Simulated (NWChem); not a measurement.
|  | SMILES | formula | geometry optimised at |
|---|---|---|---|
| A | C[O][Ge][NH2] | CH5GeNO, singlet | PBE-D3(BJ)/def2-SVP |
| B | [NH2][Zr]([NH2])([F])[F] | ZrN2H4F2 | PBE0/def2-SVP |
| C | [SH][ZrH2][SH] | ZrH4S2 | PBE-D3(BJ)/def2-SVP |
| D | [W](=[NH])([F])([Cl])=[O] | WNHOClF | PBE0/def2-SVP |

Q: Rank by dipole moment, lowest first, as NWChem gives it at PW6B95/def2-SVP; def2 core potentials past Kr. Flexible species stand in one conformer each, which need not be the lowest.

A: C (1.15 D), D (1.64 D), A (2.48 D), B (2.93 D)
